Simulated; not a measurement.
Results of a calculation; reference values are marked as such.
Question: Coherent X-ray form factor from a spherical all-electron density. Level of theory: non-relativistic Kohn-Sham, r2SCAN, spin-polarised, spherical densities, point nucleus; meta-GGA in the generalised Kohn-Sham scheme (a radial shooting solver on a logarithmic mesh with Libxc functionals).

| sin(theta)/lambda (1/angstrom) | f0 (electrons) |
|---|---|
| 0.05 | 82.072 |
| 0.1 | 79.526 |
| 0.15 | 75.935 |
| 0.2 | 71.916 |
| 0.25 | 67.900 |
| 0.3 | 64.090 |
| 0.4 | 57.206 |
| 0.5 | 51.187 |
| 0.6 | 45.997 |
| 0.8 | 37.896 |
| 1 | 31.789 |
| 1.25 | 25.611 |
| 1.5 | 20.831 |
| 2 | 15.291 |

The species is in the configuration that NIST lists as its ground one. Which atom or ion scatters so?

Answer: The radon ion Rn3+, [Hg] 6p3. Extrapolating in s^2 from the first two rows gives f0(0) = 82.9, near the electron count 83; among species with that count, the fall with angle is slower the higher Z, and the table is that of Z = 86; from so few rows the species is fixed only to a neighbour or two.

Timing: the run behind this took 0.31 s of wall time on one thread (processor not recorded).
